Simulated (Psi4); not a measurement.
C4H10, charge +1, doublet, at a GFN2-xTB geometry (a state made from the parent by changing its charge; the spin is typed, not shown lowest).

Input for Psi4:
```
memory 2 GB

molecule mol {
1 2
C    -0.025573    1.388622   -0.504993
C     0.015268    0.070720    0.224700
C     1.282077   -0.731327    0.073364
C    -1.269377   -0.716916    0.242195
H     0.925515    1.914752   -0.460682
H    -0.254149    1.214257   -1.563569
H    -0.823398    2.040659   -0.147203
H     0.088081    0.407982    1.296296
H     2.172655   -0.161982    0.342456
H     1.423012   -0.997934   -0.981288
H     1.254103   -1.658509    0.641602
H    -1.268155   -1.503025    0.998319
H    -2.141786   -0.081007    0.375860
H    -1.390255   -1.241788   -0.713384
}

set {
  basis sto-3g
  reference uhf
  freeze_core true
  mp2_type conv
  scf_type pk
  puream true
  d_convergence 1e-8
}

energy('ccsd(t)')
print_variables()
```

Task: What does this run give for the nuclear repulsion energy, SCF-reference <S^2>, MP2 correlation energy, total energy?

Result: 
```json
{
  "nuclear_repulsion_energy": "134.7980 Eh",
  "SCF-reference <S^2>": "0.759",
  "MP2 correlation energy": "-0.2103 Eh",
  "total_energy": "-155.3764 Eh"
}
```

These values belong to the state on which the SCF converged, which isn't shown to be the lowest.
